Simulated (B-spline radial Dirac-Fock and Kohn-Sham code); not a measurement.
# Bk²⁺: L2-M45M45 lines in intermediate coupling

System: berkelium as Bk²⁺, 1s2 2s2 2p6 3s2 3p6 3d10 4s2 4p6 4d10 4f14 5s2 5p6 5d10 5f9 6s2 6p6, inside a Watson sphere of charge -2 and radius 2.7 Å (a model of the Madelung potential; inside it an electron's potential energy is raised by 10.7 eV).

Input file task.json (cfg lists n, l and occupation; rrms is the nuclear radius in fm):

```json
{"items": [{
  "Z": 97,
  "q": 2,
  "cfg": [[1, 0, 2], [2, 0, 2], [2, 1, 6], [3, 0, 2], [3, 1, 6], [3, 2, 10], [4, 0, 2], [4, 1, 6], [4, 2, 10], [4, 3, 14], [5, 0, 2], [5, 1, 6], [5, 2, 10], [5, 3, 9], [6, 0, 2], [6, 1, 6]],
  "A": 247,
  "rrms": 5.8153,
  "watson": [-2, 2.7],
  "do": ["binding", "quiet", "double"]
}]}
```

Command: `python xray_run.py task.json out`

Calculated with a radial atomic solver, using ΔSCF Dirac-Fock with Breit, self-energy and vacuum polarisation, finite nucleus, configuration average. The two-hole levels come from diagonalising the Coulomb interaction among the jj configurations; intensities are independent-particle Coulomb rates. Kinetic energies are from the vacuum level. The model has no electron correlation. Open outer shells are spectators and are not coupled to the holes.

```tsv
kinetic energy (eV)	J	leading jj holes (weight)	leading LS term (weight)	intensity (%)
15516.0	0	M4M4 (1.00)	³P0 (0.55)	1.8
15548.4	2	M4M4 (1.00)	³F2 (0.64)	17.8
15762.7	4	M4M5 (1.00)	¹G4 (0.83)	67.5
15763.8	1	M4M5 (1.00)	³P1 (1.00)	1.0
15769.9	2	M4M5 (1.00)	³P2 (0.51)	1.3
15783.2	3	M4M5 (1.00)	³F3 (1.00)	8.3
15967.2	0	M5M5 (1.00)	¹S0 (0.55)	0.1
15995.0	2	M5M5 (1.00)	¹D2 (0.49)	1.5
16006.6	4	M5M5 (1.00)	³F4 (0.83)	0.7
```

The strongest line, by its leading LS label ¹G4, lies at 15762.7 eV. The mean weight of the leading component is 1.00 in jj and 0.71 in LS coupling, so jj labels describe these levels better.
